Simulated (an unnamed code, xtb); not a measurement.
C5H7AlO: which of two structures lies lower

Structure X is a singlet given by its coordinates and structure Y is a singlet given by its coordinates. Both are isolated molecules in the gas phase, relaxed with PBE-D3(BJ)/def2-SVP.

X (Å):

```xyz
14

C    -0.2808    0.7017    3.0279
C     0.1380   -0.5298    2.9739
C     0.9977   -1.5090    2.5962
C    -0.6304   -0.2533   -0.7069
C     0.5037    0.4714   -0.8198
Al    1.3849    0.8323    1.9147
O     1.2959    0.9071    0.1760
H    -1.1530    1.1768    3.4896
H     0.7827   -2.1236    1.7041
H     1.7775   -1.8707    3.2881
H     2.7571    1.2704    2.5605
H    -1.1770   -0.5485   -1.6132
H    -1.0458   -0.5475    0.2697
H     0.8802    0.7653   -1.8195
```

Close contacts (Å): C1–C2 1.30, C1–Al6 2.01, C2–C3 1.36, C2–Al6 2.13, C3–Al6 2.47, C4–C5 1.35, C5–O7 1.35, Al6–O7 1.74, C1–H8 1.10, C3–H9 1.10, C3–H10 1.10, C4–H12 1.10, C4–H13 1.10, C5–H14 1.11, Al6–H11 1.58.

Y (Å):

| atom | x (Å) | y (Å) | z (Å) |
| --- | --- | --- | --- |
| C | 1.7339 | 2.1291 | 1.6597 |
| C | 1.8198 | 1.1237 | 2.4720 |
| C | 1.2813 | 0.0006 | 3.0373 |
| C | -0.2492 | -0.1388 | 0.0285 |
| C | 1.0999 | -0.6569 | -0.2986 |
| Al | -0.0652 | 1.1576 | 1.5485 |
| O | 1.6779 | -1.5625 | 0.2893 |
| H | 2.3997 | 2.9318 | 1.3298 |
| H | 0.9011 | 0.0243 | 4.0731 |
| H | 1.5165 | -0.9838 | 2.5873 |
| H | -1.2965 | 1.7999 | 2.3247 |
| H | -0.9089 | -0.9391 | 0.4252 |
| H | -0.7280 | 0.3763 | -0.8293 |
| H | 1.6260 | -0.1015 | -1.1370 |

Close contacts (Å): C1–C2 1.30, C1–Al6 2.05, C2–C3 1.37, C2–Al6 2.10, C3–Al6 2.32, C4–C5 1.48, C4–Al6 2.01, C5–O7 1.22, C1–H8 1.09, C3–H9 1.10, C3–H10 1.11, C4–H12 1.11, C4–H13 1.11, C5–H14 1.14, Al6–H11 1.59.

Question: Estimate which is lower in electronic energy at CCSD(T)/def2-SVP + ΔMP2/def2-TZVPP, and by roughly how much.

Answer: The CCSD(T)/def2-SVP + ΔMP2/def2-TZVPP calculation puts structure X lower, by 0.686 eV.

The same difference at several levels:

| level | geometry | E(Y) − E(X) (eV) | departure from the last row (eV) | job, with rough time for the two |
| --- | --- | --- | --- | --- |
| PBE-D3(BJ)/def2-SVP | PBE-D3(BJ)/def2-SVP | +0.497 | −0.190 | optimisation, 74 s |
| HF/def2-SVP | PBE-D3(BJ)/def2-SVP | +0.826 | +0.139 | part of the CCSD(T) run |
| MP2/def2-SVP | PBE-D3(BJ)/def2-SVP | +0.554 | −0.132 | part of the CCSD(T) run |
| CCSD(T)/def2-SVP | PBE-D3(BJ)/def2-SVP | +0.611 | −0.075 | single point |
| CCSD(T)/def2-SVP + ΔMP2/def2-TZVPP | PBE-D3(BJ)/def2-SVP | +0.686 |  | single point, 46 s |

The levels shown agree on the order. The largest departure from CCSD(T)/def2-SVP + ΔMP2/def2-TZVPP is that of PBE-D3(BJ)/def2-SVP, 0.190 eV. A small imaginary or near-zero mode remains, so no thermal terms are given. Levels run at GFN2-xTB geometries aren't shown. The last row adds to CCSD(T) the change of the MP2 difference between the two basis sets, here +0.075 eV.

The correlated steps freeze 11 core orbitals. Programs: unnamed code, xtb 6.7.1; the last row on 2 threads of Intel(R) Xeon(R) 6975P-C (Granite Rapids) on a shared host.

Wall times with 14 atoms in the input: unnamed code (9 runs), 0.32 to 78 s each. They ran on 2 threads of Intel Xeon 6975P-C (Granite Rapids). Each time covers all that its run computed. The machines were shared, and the unnamed code was a development build.
